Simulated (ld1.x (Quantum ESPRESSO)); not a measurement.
**Logarithmic derivatives: chromium (Cr), PAW**

- Element: chromium (Cr)
- Generator: ld1.x (Quantum ESPRESSO) 7.5
- Type: PAW
- Functional: PBE
- Relativity: scalar-relativistic
- Frozen core: [Ne]
- Valence charge: 14
- Reference configuration: 3s2 3p6 3d5 4s0.5 4p0 (charge +0.5)
- Partial waves: 3s (bound): rcut 1.30, rcutus 1.65 bohr; 4s (bound): rcut 1.30, rcutus 1.65 bohr; 3p (bound): rcut 1.40, rcutus 1.75 bohr; 4p (bound, empty): rcut 1.40, rcutus 1.75 bohr; 3d (bound): rcut 1.65, rcutus 1.80 bohr; 3d channel at 0.55 Ry: rcut 1.65, rcutus 1.80 bohr
- Local potential: all-electron potential smoothed inside 1.65 bohr (lloc = -1)
- Core correction: Bessel-smoothed model core, default radius (core density twice the valence density)
- Augmentation charge: BG, radius 1.30 bohr

The phase is arctan(r·u′/u) with u = r·R(r), unwrapped; energies in Ry, scanned from -8 to 5 Ry. A pole is an energy at which the radial function vanishes at the test radius. The pseudo phase is shifted by a multiple of π to meet the all-electron one at the reference energy, and phase errors are pseudo minus all-electron; the curves can meet again beyond the range given. Levels narrower than the energy grid can be missing from the lists of poles.

```json
{"channel": "s", "radius (bohr)": "1.95", "reference energy (Ry)": "-0.50", "poles, all-electron": "-5.51", "poles, pseudo": "-5.50", "unbroken range about the reference energy with phases within 0.05 rad": "above -4.5", "phase error 1 Ry above the reference energy (rad)": "-0.005"}
{"channel": "p", "radius (bohr)": "1.95", "reference energy (Ry)": "-0.25", "poles, all-electron": "-3.29", "poles, pseudo": "-3.29", "unbroken range about the reference energy with phases within 0.05 rad": "below 1.5", "phase error 1 Ry above the reference energy (rad)": "-0.005"}
{"channel": "d", "radius (bohr)": "1.95", "reference energy (Ry)": "-0.46", "poles, all-electron": "0.25", "poles, pseudo": "0.25", "unbroken range about the reference energy with phases within 0.05 rad": "below 3.7", "phase error 1 Ry above the reference energy (rad)": "+0.000"}
```

The ghost test of this file was not conclusive. Its overlap operator is not positive definite in a basis up to 400 Ry (lowest eigenvalue s -0.34), so the file is unfit for use: the generalised eigenproblem breaks down once the basis is large enough, and its test numbers describe a broken file.

Phases in the p channel:

```
E (Ry)  all-electron  pseudo
 -8.00         1.368   1.366
 -7.76         1.363   1.361
 -7.52         1.359   1.357
 -7.28         1.353   1.352
 -7.04         1.348   1.346
 -6.80         1.342   1.340
 -6.56         1.335   1.333
 -6.32         1.327   1.325
 -6.08         1.318   1.316
 -5.84         1.308   1.306
 -5.60         1.296   1.293
 -5.36         1.281   1.278
 -5.12         1.261   1.259
 -4.88         1.235   1.233
 -4.64         1.197   1.194
 -4.40         1.133   1.130
 -4.16         0.998   0.994
 -3.92         0.535   0.529
 -3.68        -0.958  -0.959
 -3.44        -1.468  -1.469
 -3.20        -1.613  -1.614
 -2.96        -1.683  -1.683
 -2.72        -1.726  -1.727
 -2.48        -1.758  -1.759
 -2.24        -1.784  -1.785
 -2.00        -1.807  -1.808
 -1.76        -1.829  -1.830
 -1.52        -1.851  -1.851
 -1.28        -1.873  -1.874
 -1.04        -1.897  -1.897
 -0.80        -1.923  -1.923
 -0.56        -1.953  -1.953
 -0.32        -1.986  -1.986
 -0.08        -2.025  -2.025
  0.16        -2.072  -2.072
  0.40        -2.129  -2.130
  0.64        -2.200  -2.204
  0.88        -2.291  -2.299
  1.12        -2.410  -2.426
  1.36        -2.567  -2.598
  1.60        -2.773  -2.829
  1.84        -3.029  -3.120
  2.08        -3.315  -3.437
  2.32        -3.590  -3.725
  2.56        -3.820  -3.953
  2.80        -3.998  -4.123
  3.04        -4.133  -4.248
  3.28        -4.235  -4.342
  3.52        -4.314  -4.415
  3.76        -4.377  -4.474
  4.00        -4.427  -4.521
  4.24        -4.468  -4.561
  4.48        -4.503  -4.596
  4.72        -4.532  -4.626
  4.96        -4.558  -4.653
```

Time and hardware: the run behind this needed 1.4 s of wall time on one thread (processor not recorded).
